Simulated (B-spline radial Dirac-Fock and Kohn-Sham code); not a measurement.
## Sg³⁷⁺: eigenvalues, ΔSCF and the reference

System: the Sg³⁷⁺ ion in the configuration 1s2 2s2 2p6 3s2 3p6 3d10 4s2 4p6 4d10 4f14 5s2 5p6 5d1 (predicted ground configuration).

The density-functional columns are spherical, spin-unpolarised Dirac-Kohn-Sham results without Breit or QED terms: −ε is minus the orbital energy of the initial state and ΔSCF the difference of two total energies. The reference in the last column comes from Dirac-Fock (average of configuration) total-energy differences with a finite nucleus, the Breit interaction including its frequency dependence, and self-energy and vacuum-polarisation corrections. All numbers are from an atomic code on a B-spline grid, in eV; a selection of levels is shown. The Kohn-Sham columns are given as differences from the reference. For the 1s level of heavy atoms much of the gap between ΔSCF and the reference is the Breit and QED part, -1229.9 eV here; for other levels the error of the functional can be larger.

```tsv
level	LDA −ε − DF	LDA ΔSCF − DF	Dirac-Fock
K (1s)	+236.3	+1250.6	166000.6
L1 (2s)	-195.4	+20.1	34082.6
L2 (2p1/2)	-84.5	+199.9	33051.3
L3 (2p3/2)	-177.5	+23.5	25180.8
M1 (3s)	-151.6	-74.6	9972.3
M2 (3p1/2)	-117.6	-34.1	9498.0
M3 (3p3/2)	-125.5	-56.0	7599.1
M4 (3d3/2)	-97.7	-16.2	6880.0
M5 (3d5/2)	-103.0	-25.6	6536.8
N1 (4s)	-95.8	-55.1	3643.2
N2 (4p1/2)	-81.3	-40.0	3418.1
N3 (4p3/2)	-80.4	-43.6	2875.3
N4 (4d3/2)	-61.8	-24.2	2526.4
N5 (4d5/2)	-61.7	-25.1	2432.5
N6 (4f5/2)	-40.2	-1.0	1978.8
N7 (4f7/2)	-41.1	-2.4	1952.1
O1 (5s)	-30.3	-6.5	1697.1
O2 (5p1/2)	-17.5	+6.1	1588.9
O3 (5p3/2)	-18.9	+2.2	1412.2
O4,5 (5d)	-17.1	+3.2	1245.2
```

Values without a named source are computed, but for edge energies of neutral atoms, which are taken from tables.
